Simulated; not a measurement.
Br4+, 31 electrons, occupied as [Ar] 3d10 4s2 4p1. All-electron calculation, Dirac Kohn-Sham, PBEsol, spin-unpolarised, spherical densities, finite nucleus; open shells fill j = l - 1/2 first; Fermi nuclear charge, rms radius 4.1629 fm. Program: a radial shooting solver on a logarithmic mesh with Libxc functionals.

Unscreened Slater integrals over Kohn-Sham orbitals (cm^-1). Large and small components are both included. Empty in this configuration: 4p3/2.

integral,value
"F0(4p1/2,4p1/2)",118010
"F0(4p1/2,4s1/2)",123950
"G1(4p1/2,4s1/2)",84487
"F0(4p1/2,3d5/2)",151360
"G3(4p1/2,3d5/2)",11517
"F0(4p1/2,3d3/2)",151480
"G1(4p1/2,3d3/2)",12318
"F0(4p1/2,4p3/2)",117190
"G2(4p1/2,4p3/2)",62479
"F0(4s1/2,4s1/2)",131110
"F0(4s1/2,3d5/2)",165670
"G2(4s1/2,3d5/2)",15479
"F0(4s1/2,3d3/2)",165800
"G2(4s1/2,3d3/2)",15308
"F0(4s1/2,4p3/2)",122960
"G1(4s1/2,4p3/2)",83215
"F0(3d5/2,3d5/2)",342820
"F2(3d5/2,3d5/2)",164130
"F4(3d5/2,3d5/2)",103240
"F0(3d5/2,3d3/2)",343970
"F2(3d5/2,3d3/2)",164620
"G2(3d5/2,3d3/2)",164270
"G4(3d5/2,3d3/2)",103340
"F0(3d5/2,4p3/2)",149500
"F2(3d5/2,4p3/2)",34324
"G1(3d5/2,4p3/2)",11988
"G3(3d5/2,4p3/2)",11157
"F0(3d3/2,3d3/2)",345130
"F2(3d3/2,3d3/2)",165120
"F0(3d3/2,4p3/2)",149610
"F2(3d3/2,4p3/2)",34120
"G1(3d3/2,4p3/2)",11875
"G3(3d3/2,4p3/2)",11056
"F0(4p3/2,4p3/2)",116380
"F2(4p3/2,4p3/2)",62114

The run behind this needed 0.12 s of wall time on one thread (processor not recorded).
